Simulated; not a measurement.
Values are calculated unless marked as measured or tabulated.
U23+, configuration [Xe] 4f14 5d1. Level of theory: scalar-relativistic Kohn-Sham, SCAN, spin-polarised, spherical densities, finite nucleus; open shells are filled with parallel spins first (spin-orbit coupling, left out, can overturn this in heavy ions); meta-GGA in the generalised Kohn-Sham scheme; Fermi nuclear charge, rms radius 5.8571 fm (a radial shooting solver on a logarithmic mesh with Libxc functionals).

Radial electron density D(r) = 4 pi r^2 rho(r):

r (bohr)  D(r) (e/bohr)   spin D(r)
0.001097          24.84  -0.0000339
0.00144           34.92  -0.0000473
0.001905          48.52  -0.0000650
0.002501          64.97  -0.0000863
0.003309          84.57   -0.000112
0.004378          104.9   -0.000140
0.005747          121.8   -0.000170
0.007604          131.9   -0.000198
0.009981          131.4   -0.000188
0.01321           122.7   0.0000774
0.01747           116.8     0.00150
0.02293           127.7     0.00704
0.03035           157.2      0.0256
0.03983           179.7      0.0728
0.0527            168.4       0.169
0.06973           143.0       0.293
0.09153           153.2       0.323
0.1211            173.5       0.142
0.159             138.5     -0.0114
0.2103            104.9       0.322
0.2783            121.7       0.640
0.3653            101.5       0.141
0.4833            51.28       0.255
0.6344            29.11        1.58
0.8394            13.77        1.70
1.111             2.574       0.538
1.458            0.1504      0.0510
1.929          0.001784    0.000960

D(r) has 4 maxima, at r = 0.00857, 0.0421, 0.119, 0.294 bohr, and minima at 0.0173, 0.0749, 0.210 bohr, inside which lie 1.85, 10.83, 30.18 electrons.

The run behind this took 0.35 s of wall time on one thread (processor not recorded).
